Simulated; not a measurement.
Results of a calculation; reference values are marked as such.
Bh IV, configuration [Rn] 5f14 6d2 7s2 (not the ground configuration).

Level of theory: Dirac Kohn-Sham, PBE, spin-unpolarised, spherical densities, finite nucleus; open shells fill j = l - 1/2 first; Fermi nuclear charge, rms radius 5.97 fm (estimated from 0.836 A^(1/3) + 0.57 fm) (a radial shooting solver on a logarithmic mesh with Libxc functionals).

Energy parts (eV):
part                       energy
total                 -1137184.21
kinetic                1547285.06
electron-nucleus      -3075728.81
Hartree                 408664.11
exchange-correlation    -17404.57

Orbitals (lengths in bohr, moments of r in powers of bohr):
orbital  occ.  eigenvalue (eV)       <r^4>  small-component weight
1s1/2       2        -169279.6   8.338e-08                1.83e-01
2s1/2       2        -33665.87  0.00001033                4.47e-02
2p1/2       2        -32725.69   5.528e-06                4.52e-02
2p3/2       4        -24335.28  0.00001446                3.52e-02
3s1/2       2        -8919.421   0.0003693                1.56e-02
3p1/2       2        -8467.299   0.0003015                1.57e-02
3p3/2       4        -6460.155   0.0006033                1.27e-02
3d3/2       4        -5751.180   0.0003669                1.26e-02
3d5/2       6        -5388.869   0.0004401                1.20e-02
4s1/2       2        -2497.460    0.007020                6.00e-03
4p1/2       2        -2280.156    0.006841                5.92e-03
4p3/2       4        -1719.112     0.01249                4.79e-03
4d3/2       4        -1379.236     0.01207                4.56e-03
4d5/2       6        -1284.363     0.01403                4.32e-03
4f5/2       6        -837.0851     0.01203                3.97e-03
4f7/2       8        -809.7379     0.01291                3.87e-03
5s1/2       2        -636.2697      0.1067                2.20e-03
5p1/2       2        -542.0609      0.1190                2.09e-03
5p3/2       4        -387.9127      0.2191                1.64e-03
5d3/2       4        -250.4455      0.3088                1.40e-03
5d5/2       6        -228.1177      0.3648                1.31e-03
6s1/2       2        -129.2929       2.154                5.92e-04
6p1/2       2         -98.0080       3.055                5.03e-04
5f5/2       6         -70.6185       1.103                8.59e-04
6p3/2       4         -69.6551       6.531                3.46e-04
5f7/2       8         -66.5161       1.234                8.22e-04
6d3/2       2         -34.7874       21.37                1.94e-04
7s1/2       2         -32.8824       60.88                1.16e-04
6d5/2       0         -32.4906       26.22                1.74e-04
7p1/2       0         -25.4017       105.0                8.96e-05
7p3/2       0         -20.9681       194.4                6.87e-05
6f5/2       0         -11.1231       476.6                3.51e-05
6f7/2       0         -11.0323       496.4                3.47e-05

The highest occupied level is 7s1/2 at -32.882 eV. The density falls to 0.001 e/bohr^3 at r = 3.91 bohr. Summed over all electrons, <r^2> = 56.34 bohr^2, which gives a Langevin (diamagnetic) susceptibility term of -44.6 x 10^-6 cm^3/mol. The electron density at the nucleus is 2.245e+07 e/bohr^3.

The calculation behind this took 0.32 s of wall time on one thread (processor not recorded).
